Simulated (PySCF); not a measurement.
Work out the structure from these simulated measurements.

Elements present: C, H, N and Si. Monoisotopic mass: 133.0199 u.

- XPS: Si2p3/2 106.0, Si2p3/2 106.2 (×2), C1s 291.0, C1s 291.4, N1s 404.5, Si1s 1845.7, Si1s 1845.9 (×2) eV [ΔSCF SCAN, pcX-2 on the ionised atom, pcseg-1 elsewhere, spin-free X2C, 2p3/2 from a spin–orbit splitting computed afterwards within the 2p shell]
- UV, strongest line: among the 10 lowest singlet transitions: S5 at 6.83 eV (182 nm, f = 0.160) [TDDFT CAM-B3LYP/def2-SVPD]
- 13C NMR: chemical shifts (computed TMS as zero) by class: 180.1 (1 C), 57.3 (1 C) ppm [GIAO PBE0/pcSseg-1]
- Dipole: 1.78 D [CAM-B3LYP/def2-SVPD]
- UV, first state: lowest singlet excitation: 4.45 eV (278 nm, f = 0.004) [TDDFT CAM-B3LYP/def2-SVPD]
- Rotational structure: rotational constants A, B, C: 1.901, 1.115, 0.794 GHz [PBE0-D3(BJ)/def2-SVP]

The electronic properties come from PySCF, for the isolated species, density fitting. Levels stand in brackets. One conformer (not necessarily the lowest) at the PBE0-D3(BJ)/def2-SVP geometry, without solvent, vibrations or thermal averaging. NMR classes are plain means over equivalent atoms (diastereotopic ones count apart unless rotation or inversion swaps them), as if these changed places fast.

Question: Which formula fits the mass and the elements?

Answer: C2H11NSi3 (calculated 133.0199). No other formula that holds each of these elements comes within 0.0003 u with a fitting electron parity and a possible valence count.

Question: What is the compound? Reason from the data.

Answer: Numbering: `[CH3:1]/[N:2]=[CH:3]/[SiH:4]([SiH3:5])[SiH3:6]`. Its formula, C2H11NSi3, gives 1 degree of unsaturation: 0 rings and 1 π bond in the structure found. 2 carbons fall into 2 classes; from least to most shielded: C=N carbon [C3] (180.1 ppm), N-methyl carbon [C1] (57.3 ppm). The core levels belong to: Si2p3/2 106.0 eV, SiH silicon [Si4]; Si2p3/2 106.2 eV, SiH3 silicon [Si5/Si6]; C1s 291.0 eV, C=N carbon [C3]; C1s 291.4 eV, N-methyl carbon [C1]; N1s 404.5 eV, C=N nitrogen [N2]; Si1s 1845.7 eV, SiH silicon [Si4]; Si1s 1845.9 eV, SiH3 silicon [Si5/Si6]. One atom of each topological class was ionised and stands for its class. The hole state at 291.0 eV has ⟨S²⟩ = 0.83 against 0.75, so that value is less sure. The optimised geometry has point group C1 and is an asymmetric top. Structure: `C/N=C/[SiH]([SiH3])[SiH3]`. Computed isomers that give other values at the same levels: `[SiH3]N[SiH]1C[SiH2]C1` (13C chemical shifts (computed TMS as zero) by class: 1.6 (2 C) ppm). The assignments are read from this structure; whether some other isomer fits the data as well wasn't checked.

The values belong to the conformer `[CH3:1]/[N:2]=[CH:3]/[SiH:4]([SiH3:5])[SiH3:6]`: N2–C3–Si4–Si5 -8°.

Run times: 5 timed runs behind this (inputs of 17 atoms) needed 24 s to 4.2 min of wall time each (median 84 s), on one thread of Arm Neoverse N1 (where recorded). Of these: PBE0/pcSseg-1 NMR shielding (2 runs), 24 to 45 s each; TDDFT CAM-B3LYP/def2-SVPD, 3.8 min; PBE0-D3(BJ)/def2-SVP geometry optimisation, 4.2 min. This isn't a like-for-like benchmark. Some hosts were shared with other jobs.
